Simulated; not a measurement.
The numbers below are computed, except where a source is named.
Ionisation ladder of radium, from Ra24+ to Ra45+. Each ion is in the ground configuration listed by NIST, and IE = E(next ion) - E(this ion). Level of theory: scalar-relativistic Kohn-Sham, SCAN, spin-polarised, spherical densities, finite nucleus; open shells are filled with parallel spins first (spin-orbit coupling, left out, can overturn this in heavy ions); meta-GGA in the generalised Kohn-Sham scheme; Fermi nuclear charge, rms radius 5.7211 fm (a radial shooting solver on a logarithmic mesh with Libxc functionals).

species           configuration  E (hartree)  IE, Delta-SCF (eV)  -e(HOMO) (eV)     HOMO  IE, NIST (eV)    kind  error (eV)
Ra24+    [Kr] 4d10 4f14 5s2 5p2  -24736.0848              689.02         674.58    5p up            740  theory       -51.0
Ra25+    [Kr] 4d10 4f14 5s2 5p1  -24710.7638              718.31         704.82    5p up            770  theory       -51.7
Ra26+        [Kr] 4d10 4f14 5s2  -24684.3662              846.75         832.65       5s            860  theory       -13.3
Ra27+        [Kr] 4d10 4f14 5s1  -24653.2489              882.14         867.92    5s up            900  theory       -17.9
Ra28+            [Kr] 4d10 4f14  -24620.8309              1027.9         1000.2       4f            970  theory       +57.9
Ra29+            [Kr] 4d10 4f13  -24583.0559              1084.5         1056.4  4f down           1040  theory       +44.5
Ra30+            [Kr] 4d10 4f12  -24543.1997              1142.2         1113.5  4f down           1110  theory       +32.2
Ra31+            [Kr] 4d10 4f11  -24501.2262              1200.7         1171.6  4f down           1180  theory       +20.7
Ra32+            [Kr] 4d10 4f10  -24457.1010              1260.2         1230.6  4f down           1250  theory       +10.2
Ra33+             [Kr] 4d10 4f9  -24410.7908              1320.5         1290.6  4f down           1320  theory        +0.5
Ra34+             [Kr] 4d10 4f8  -24362.2637              1381.6         1351.3  4f down           1390  theory        -8.4
Ra35+             [Kr] 4d10 4f7  -24311.4892              1464.8         1433.3    4f up           1460  theory        +4.8
Ra36+             [Kr] 4d10 4f6  -24257.6580              1529.3         1497.4    4f up           1530  theory        -0.7
Ra37+             [Kr] 4d10 4f5  -24201.4557              1594.7         1562.4    4f up           1610  theory       -15.3
Ra38+             [Kr] 4d10 4f4  -24142.8498              1661.0         1628.3    4f up           1680  theory       -19.0
Ra39+             [Kr] 4d10 4f3  -24081.8084              1728.1         1695.0    4f up           1750  theory       -21.9
Ra40+             [Kr] 4d10 4f2  -24018.3011              1796.0         1762.5    4f up           1820  theory       -24.0
Ra41+             [Kr] 4d10 4f1  -23952.2989              1864.7         1830.8    4f up           1880  theory       -15.3
Ra42+                 [Kr] 4d10  -23883.7736              2229.2         2198.6       4d           2208  theory       +21.2
Ra43+                  [Kr] 4d9  -23801.8522              2293.9         2263.2  4d down           2271  theory       +22.9
Ra44+                  [Kr] 4d8  -23717.5518              2358.9         2328.1  4d down           2338  theory       +20.9
Ra45+                  [Kr] 4d7  -23630.8624              2424.0         2393.2  4d down           2409  theory       +15.0

Reference values: NIST Atomic Spectra Database (exp. = measured, semi-emp. = semi-empirical, theory = theoretical value adopted there). The ionisation energy per charge of the ion left behind rises most, in proportion, at Ra42+ ([Kr] 4d10), from 44.397 to 51.842 eV. Open shells are spherical and high-spin; term and fine-structure splittings are not resolved. Spin-orbit splitting is averaged out at the scalar-relativistic level.

Time and hardware: 23 timed runs behind this needed 0.15 to 0.22 s of wall time each (median 0.18 s), on one thread (processor not recorded).
